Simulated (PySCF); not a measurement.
Predicted microwave data (PBE0/pcSseg-1 in PySCF (dipole) on a GFN2-xTB geometry, gas phase) for one isomer of C7H16O2:

- Rotational constants: A = 2492, B = 1056, C = 951.8 MHz
- Dipole components: |μa| = 1.65 D, |μb| = 1.57 D, |μc| = 0.61 D
- Inertial defect: -150.42 u·Å²
- κ: -0.86

Question: Which candidate fits, each taken in the one conformer that was computed?
A. `[CH3:1][CH2:2][CH2:3][C:4]([CH3:5])([O:6][CH3:7])[O:8][CH3:9]` with C1–C2–C3–C4 175°, C2–C3–C4–C5 56°, C3–C4–O6–C7 177°, C3–C4–O8–C9 57°
B. `[CH3:1][O:2][CH2:3][C@H:4]([OH:5])[C:6]([CH3:7])([CH3:8])[CH3:9]` with C1–O2–C3–C4 -174°, O2–C3–C4–O5 58°, C3–C4–O5–H -52°

Answer: B. It is COC[C@H](O)C(C)(C)C, an asymmetric top, point group C1. The candidates at the same level (rigid rotor, commonest isotopes):

| SMILES | A (MHz) | B (MHz) | C (MHz) | μa (D) | μb (D) | μc (D) | Δ (u·Å²) | point group | rotor |
| --- | --- | --- | --- | --- | --- | --- | --- | --- | --- |
| CCCC(C)(OC)OC | 2186 | 1038 | 915.3 | 0.21 | 0.11 | 0.19 | -166.14 | C1 | asymmetric top |
| COC[C@H](O)C(C)(C)C | 2492 | 1056 | 951.8 | 1.65 | 1.57 | 0.61 | -150.42 | C1 | asymmetric top |

`CCCC(C)(OC)OC` has A 12 % too low. No structure here is proved a minimum.

Timing: of two timed runs behind this (PBE0/pcSseg-1 NMR shielding; inputs of 25 atoms), the shorter took 41 s of wall time and the longer 98 s, on one thread (processor not recorded).
